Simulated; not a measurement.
S2+, configuration [Ne] 3s2 3p2.

Method: Dirac Kohn-Sham, PBEsol, spin-unpolarised, spherical densities, finite nucleus; open shells fill j = l - 1/2 first; Fermi nuclear charge, rms radius 3.2611 fm; computed with a radial shooting solver on a logarithmic mesh with Libxc functionals.

Energy parts (eV):
total: -10807.369
kinetic: 10854.921
electron-nucleus: -25457.456
Hartree: 4451.475
exchange-correlation: -656.309

Orbitals (lengths in bohr, moments of r in powers of bohr):
| orbital | occ. | eigenvalue (eV) | <r> | <r^2> | <1/r> | small-component weight |
|---|---|---|---|---|---|---|
| 1s1/2 | 2 | -2427.882 | 0.09698 | 0.01266 | 15.64 | 3.23e-03 |
| 2s1/2 | 2 | -236.8619 | 0.4790 | 0.2731 | 3.068 | 4.92e-04 |
| 2p1/2 | 2 | -182.8557 | 0.4405 | 0.2427 | 2.975 | 4.71e-04 |
| 2p3/2 | 4 | -181.5914 | 0.4428 | 0.2450 | 2.955 | 4.68e-04 |
| 3s1/2 | 2 | -39.2925 | 1.578 | 2.859 | 0.8727 | 8.48e-05 |
| 3p1/2 | 2 | -27.9888 | 1.762 | 3.613 | 0.7666 | 6.91e-05 |
| 3p3/2 | 0 | -27.8729 | 1.767 | 3.636 | 0.7635 | 6.87e-05 |

The highest occupied level is 3p1/2 at -27.989 eV. For comparison, the ionisation energy in NIST's Atomic Spectra Database is 34.86 eV (semi-empirical). In exact Kohn-Sham theory the highest level is minus the ionisation energy, but local and semilocal functionals leave it too shallow, through self-interaction and a potential that decays too fast; potentials with the right tail come closer. The electron density at the nucleus is 2941 e/bohr^3.

Beside tabulated values, note that spin-unpolarised runs miss the spin-polarisation part of the exchange energy of open shells.

The run behind this needed 0.07 s (wall time) on one thread (processor not recorded).
